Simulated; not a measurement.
All-electron atom: Mc in [Rn] 5f14 6d10 7s2 7p3 (a chosen configuration; the ground configuration is not known). All-electron calculation, scalar-relativistic Kohn-Sham, LDA (Slater exchange, Perdew-Wang correlation), spin-polarised, spherical densities, finite nucleus; open shells are filled with parallel spins first (spin-orbit coupling, left out, can overturn this in heavy ions); Fermi nuclear charge, rms radius 6.1 fm (estimated from 0.836 A^(1/3) + 0.57 fm). Program: a radial shooting solver on a logarithmic mesh with Libxc functionals.

X-ray form factor f0, the Fourier transform of the density (f0(0) = 115):

sin(theta)/lambda (1/angstrom),f0 (electrons)
0.05,113.343
0.1,109.180
0.15,103.920
0.2,98.433
0.25,93.064
0.3,87.956
0.4,78.758
0.5,70.958
0.6,64.369
0.8,53.917
1,46.086
1.25,38.908
1.5,33.666
2,25.919

Timing: the calculation behind this took 0.4 s of wall time on one thread (processor not recorded).
